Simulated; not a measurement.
Start from `NC(O)[SeH]` and change one atom or group to get `C=CC(N)[SeH]`.

PBE0-D4/def2-TZVP geometries, multiplicity 1. Each molecule was computed in one conformer, which needn't be the lowest.

Scalar relativity is left out up to krypton. Spin–orbit coupling is left out; it splits and shifts lone-pair levels of the heavy atoms by tenths of an eV.

```csv
property,`NC(O)[SeH]`
size of the dipole moment (ωB97M-V/def2-TZVPP) / D,1.32
HOMO–LUMO gap (PBE/def2-TZVPP) / eV,4.18
LUMO energy (PBE0/def2-TZVPP) / eV,-0.30
HOMO energy (PBE0/def2-TZVPP) / eV,-6.56
LUMO energy (B3LYP/def2-TZVPP) / eV,-0.59
HOMO–LUMO gap (PBE0/def2-TZVPP) / eV,6.26
```

Question: Give the same properties after the change, and the shifts. (Estimate.)

Answer: Computed: 
```csv
property,`C=CC(N)[SeH]`,shift
size of the dipole moment (ωB97M-V/def2-TZVPP) / D,1.74,0.42
HOMO–LUMO gap (PBE/def2-TZVPP) / eV,4.00,-0.18
LUMO energy (PBE0/def2-TZVPP) / eV,-0.41,-0.11
HOMO energy (PBE0/def2-TZVPP) / eV,-6.52,0.04
LUMO energy (B3LYP/def2-TZVPP) / eV,-0.65,-0.06
HOMO–LUMO gap (PBE0/def2-TZVPP) / eV,6.10,-0.16
```

Dipoles are sizes alone; their direction can turn.

Positive LUMOs are unbound, so they and the gaps depend on the basis.

B3LYP here is the variant with VWN-RPA as its local correlation; programs differ in this.

Wall-clock times of runs on species here (9 to 12 atoms): PBE0-D4/def2-TZVPP single point (2 runs), 1.4 to 2 s each; wB97M-V/def2-TZVPP single point (2 runs), 5 to 8 s each; PBE0-D4/def2-TZVP relaxation (2 runs), 19 to 32 s each; PBE0-D4/def2-TZVP vibrational analysis, 90 s. They ran on 4 threads of AMD EPYC 9B45 or Arm Neoverse V2. The hosts were shared, so the times are rough. The program was a development build.
